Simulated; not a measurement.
All-electron atom: No100+ in [He]. All-electron calculation, scalar-relativistic Kohn-Sham, LB94 model potential, spin-polarised, spherical densities, finite nucleus; Fermi nuclear charge, rms radius 5.9 fm (estimated from 0.836 A^(1/3) + 0.57 fm). Program: a radial shooting solver on a logarithmic mesh with Libxc functionals.

Normalised radial functions P(r) = r R(r), r in bohr:

| r | 1s | 2s |
|---|---|---|
| 0.001237 | 4.5317 | 1.8612 |
| 0.001624 | 5.2350 | 2.1209 |
| 0.002148 | 5.9931 | 2.3794 |
| 0.00282 | 6.7214 | 2.5922 |
| 0.003731 | 7.3954 | 2.7248 |
| 0.004897 | 7.8858 | 2.7063 |
| 0.006479 | 8.1043 | 2.4521 |
| 0.008505 | 7.9204 | 1.8901 |
| 0.01125 | 7.2329 | 0.9173 |
| 0.01477 | 6.0774 | -0.4108 |
| 0.01954 | 4.5212 | -2.0370 |
| 0.02565 | 2.9223 | -3.5596 |
| 0.03394 | 1.5228 | -4.5972 |
| 0.04455 | 0.6240 | -4.6782 |
| 0.05895 | 0.1752 | -3.7378 |
| 0.07737 | 0.0325 | -2.2822 |
| 0.1024 | 0.0031 | -0.9646 |
| 0.1344 | 0.0001 | -0.2693 |

1s: eigenvalue -166700 eV, 0 radial nodes, <r> = 0.0116 bohr, 90 % of the charge inside 0.0217 bohr. 2s (empty): eigenvalue -43291 eV, 1 radial node at r = 0.0137 bohr, <r> = 0.0468 bohr, 90 % of the charge inside 0.0733 bohr.

Time and hardware: the calculation behind this took 0.08 s on one thread (processor not recorded).
